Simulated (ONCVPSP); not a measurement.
# Building the ONCV potential for Ca (Z = 20) (PBEsol, scalar-relativistic).

ONCVPSP 4.0.1 was run on this input:

```
# ATOM AND REFERENCE CONFIGURATION
# atsym  z   nc   nv     iexc    psfile
  Ca 20.00    5    1  -116133      upf
#
#   n    l    f
    1    0    2.00
    2    0    2.00
    2    1    6.00
    3    0    2.00
    3    1    6.00
    4    0    1.50
#
# PSEUDOPOTENTIAL AND OPTIMIZATION
# lmax
    2
#
#   l,   rc,      ep,       ncon, nbas, qcut
    0    3.40    0.00    4    9    2.40
    1    3.30    0.45    4    8    2.20
    2    2.55    0.15    4    6    3.90
#
# LOCAL POTENTIAL
# lloc, lpopt,  rc(5),   dvloc0
    4    5    1.95    3.00
#
# VANDERBILT-KLEINMAN-BYLANDER PROJECTORs
# l, nproj, debl
    0    1    3.80
    1    2    3.40
    2    2    3.80
#
# MODEL CORE CHARGE
# icmod, fcfact, rcfact
    0    0.00    0.00
#
# LOG DERIVATIVE ANALYSIS
# epsh1, epsh2, depsh
   -2.00    5.00    0.02
#
# OUTPUT GRID
# rlmax, drl
    6.00    0.01
#
# TEST CONFIGURATIONS
# ncnf
    4
# nvcnf
#   n    l    f
    1
    4    0    2.00
#
    1
    4    0    1.00
#
    2
    4    0    1.00
    4    1    1.00
#
    2
    4    0    0.00
    4    1    2.00
#
```

Command:

```bash
oncvpsp.x < Ca.dat > Ca.out
```

Output (shortened: citation, most of the input echo, consistency checks and plot data are left out):

```
ONCVPSP  (Optimized Norm-Conservinng Vanderbilt PSeudopotential)
scalar-relativistic version 4.0.1

test_data: must have ncon+3 <= nbas <= ncon+5, l=   2
 for nproj=2
ERROR: test_data found   1 ERROR; stopping
```

The run stopped because the input breaks a rule of the program on the basis size: nbas must lie between ncon + 3 and ncon + 5.

The run took about 0.01 s on one core of a shared server CPU.
